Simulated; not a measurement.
Geometry (Å), basis def2-TZVPD:
```xyz
2

Li     0.00000     0.00000    -1.81701
Cl     0.00000     0.00000     0.32065
```

Output of a run of the program:

```
Functional definition: B2PLYP
integrals: 0.02 GiB planned
455 factors; integrals over basis functions are off by at most 9.6e-4 eV
mean field: 0.17 GiB planned
mean field evaluation 1: about -12723.0263 eV, gradient 1.6e1 eV
mean field evaluation 2: about -12723.0728 eV, gradient 1.5e1 eV
mean field evaluation 4: about -12724.5091 eV, gradient 1.3e0 eV
mean field evaluation 8: about -12724.5372 eV, gradient 4.1e-2 eV
mean field evaluation 16: about -12724.5373 eV, gradient 6.0e-5 eV
mean field -12724.53725402 eV, -467.6181190840 hartree, gradient 2.9e-6 eV, S^2 0.750080; 2 other end points of the search recorded, 0 dependent functions left out
6 core orbitals not correlated
reference -12724.53738720 eV, -467.6181239784 hartree; 5, 4 occupied and 52, 53 virtual orbitals, 455 factors
second order -6.66922235 eV of doubles, -0.00000000 eV of singles
Total energy: -12726.33807724 eV, -467.6842981167 hartree
```

**Question.** Write an input that produces this run.

**Answer.** One answer among several that fit: 
Input:
```yaml
crystal:
  periodic: [false, false, false]
  atoms:
    - {symbol: Li, position_ang: [-0.00000000, -0.00000000, -1.81701305]}
    - {symbol: Cl, position_ang: [0.00000000, 0.00000000, 0.32064936]}
basis:
  gaussian:
    orbitals: def2-TZVPD
hamiltonian:
  xc: {name: B2PLYP}
total_charge: -1
magnetization: {spin_polarized: true, initial_magnetization: 1}
correlation: {electrons: outside_noble_gas}
```
